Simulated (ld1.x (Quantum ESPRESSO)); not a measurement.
## Debugging a pseudopotential input (Bk, ld1.x (Quantum ESPRESSO) 7.5)

Command:

```bash
ld1.x < Bk.in > Bk.out
```

Input:

```
&input
   title='Bk', zed=97., rel=1, dft='PZ', iswitch=3,
   config='[Xe] 5f8 6d1 7s2 7p0',
   nld=4, rlderiv=4.55, eminld=-3.0, emaxld=5.0, deld=0.02
 /
 &inputp
   pseudotype=2, tm=.false., rho0=0.02, lloc=1,
   nlcc=.false.,
   file_pseudopw='Bk.UPF', file_wfcaegen='ae.wfc', file_wfcncgen='nc.wfc', file_beta='beta', file_chi='chi'
 /
4
7S  1  0   2.00   0.00  3.45  3.45  0.0
6D  3  2   1.00   0.00  3.70  3.70  0.0
5F  4  3   8.00   0.00  1.05  1.05  0.0
7P  2  1   0.00   0.00  4.20  4.20  0.0
 &test
   configts(1)='5f8 6d1 7s2 7p0'
 /
```

Output (end):

```
     s(5P/5P) =  1.000000  <r> =   0.5585  <r2> =    0.3490  r(max) =   0.5559
     s(4D/4D) =  1.000000  <r> =   0.3027  <r2> =    0.1050  r(max) =   0.2902
     s(5F/5F) =  1.000000  <r> =   0.5996  <r2> =    0.4081  r(max) =   0.5844
     s(6D/6D) =  1.000000  <r> =   0.9886  <r2> =    1.0923  r(max) =   1.0256
     s(7S/7S) =  1.000000  <r> =   1.3053  <r2> =    1.8889  r(max) =   1.3844
     s(7P/7P) =  1.000000  <r> =   1.3916  <r2> =    2.1521  r(max) =   1.4923

     ------------------------ End of All-electron run ------------------------

     --------------------- Generating NC pseudopotential ---------------------

      Generating local pot.: lloc=1, matching radius rcloc =   4.2000

      Wfc   7S  rcut= 3.491  Estimated cut-off energy=        5.76 Ry
      Using 4 Bessel functions for this wfc, rho(0) = 0.020
      This function has    0 nodes for 0 < r <    3.491

      Wfc   6D  rcut= 3.670  Estimated cut-off energy=       20.64 Ry
      This function has    0 nodes for 0 < r <    3.670

      Wfc   5F  rcut= 1.052  Estimated cut-off energy=      279.78 Ry
      This function has    0 nodes for 0 < r <    1.052

       Warning: n=4, l=3 expected 0 nodes, found 3
       Setting wfc to zero for this iteration
       (This warning will only be printed once per wavefunction)

     ------------------- End of pseudopotential generation -------------------

     Computing logarithmic derivative in   4.56792

       Warning: n=3, l=2 expected 0 nodes, found 1
       Setting wfc to zero for this iteration
       (This warning will only be printed once per wavefunction)

       Warning: n=1, l=0 expected 0 nodes, found 1
       Setting wfc to zero for this iteration
       (This warning will only be printed once per wavefunction)

 %%%%%%%%%%%%%%%%%%%%%%%%%%%%%%%%%%%%%%%%%%%%%%%%%%%%%%%%%%%%%%%%%%%%%%%%%%%%%%
     Error in routine run_pseudo (1):
     Errors in PS-KS equation
 %%%%%%%%%%%%%%%%%%%%%%%%%%%%%%%%%%%%%%%%%%%%%%%%%%%%%%%%%%%%%%%%%%%%%%%%%%%%%%

     stopping ...
```

Problem. This input was made by a single change from one that runs to its end. What was changed?

Solution. The change: core typed as [Xe] in place of [Rn]. The program stops in the test that follows the generation: "run_pseudo: Errors in PS-KS equation".

Cost: of two timed runs behind this (1 unconverged or failed), the shorter lasted 1.3 s of wall time and the longer 4.1 s, on one thread (processor not recorded).
